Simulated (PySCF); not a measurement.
Substituent chemical shifts

Parent skeleton `[CH3:1][CH:2]=[C:3]([SiH3:4])[CH2:5][F:6]`; one hydrogen on atom 2 is replaced by X. Hydrogens on one atom are averaged.

Theory: GFN2-xTB geometry, NMR shieldings at PBE0/pcSseg-1/GIAO, in PySCF 2.14.0 with density-fitted response routines (rapidly exchanging positions averaged, no relativistic terms, gas phase, a single conformation).

Referencing at the same level of theory: TMS for $^{13}$C (σ = 186.93 ppm), $^{29}$Si (σ = 349.16 ppm), $^{1}$H (σ = 31.72 ppm); $^{19}$F (σ = 170.95 ppm) vs CFCl3.

Parent (X = H): C1 19.1, C2 143.2, C3 143.5, Si4 -72.3, C5 88.7, F6 -258.9, H(C1) 1.72, H(Si4) 4.21, H(C5) 5.66 ppm. Effects are Δδ = δ(X) − δ(H), positive for deshielding.

(1) Give Δδ (ppm) for X = CHF2, nPr, CH2SiH3, ethynyl, CH2NH2, iPr, CH2F, Cl, CH2OCH3.

(2) Which position responds most, and to which substituents?

Results:

(1) 
```tsv
X	SMILES	C1	C2	C3	Si4	C5	F6	H(C1)	H(Si4)	H(C5)
CHF2	C/C(=C(\[SiH3])CF)C(F)F	+2.2	+6.8	+0.3	-15.5	-2.9	+22.2	+0.40	+0.10	-0.23
nPr	CCC/C(C)=C(/[SiH3])CF	+9.3	+16.8	-13.1	-16.3	-3.3	+24.9	+0.30	+0.04	-0.35
CH2SiH3	C/C(C[SiH3])=C(/[SiH3])CF	+3.4	+10.3	-13.4	-21.8	-1.2	+19.5	+0.01	+0.00	-0.39
ethynyl	C#C/C(C)=C(\[SiH3])CF	+3.5	-9.4	+10.1	-16.4	-0.7	+16.8	+0.19	+0.08	-0.23
CH2NH2	C/C(CN)=C(/[SiH3])CF	+0.7	+7.0	-1.5	-29.0	-0.5	+10.4	-0.02	+0.21	-0.12
iPr	C/C(=C(\[SiH3])CF)C(C)C	+3.2	+35.3	-18.5	-1.2	-3.6	+27.7	+0.17	+0.10	-0.38
CH2F	C/C(CF)=C(/[SiH3])CF	-1.7	+7.7	-2.2	-20.7	-1.6	+18.3	+0.09	+0.13	-0.29
Cl	C/C(Cl)=C(\[SiH3])CF	+9.7	+4.5	-7.5	-12.1	+0.1	+3.4	+0.58	+0.10	-0.19
CH2OCH3	COC/C(C)=C(\[SiH3])CF	+0.9	+6.4	-2.8	-14.0	-0.8	+12.3	-0.04	-0.09	-0.17
```

(2) C2: from -9.4 ppm with ethynyl to +35.3 ppm with iPr.

Unscaled 19F shifts against computed CFCl3 carry errors that often reach 10 to 50 ppm.

Cost: 10 timed runs behind this (PBE0/pcSseg-1 NMR shielding; inputs of 15 to 24 atoms) needed 15 s to 2 min of wall time each (median 61 s), on one thread of various Arm Neoverse processors. The hosts were shared with other jobs, which can slow a run.
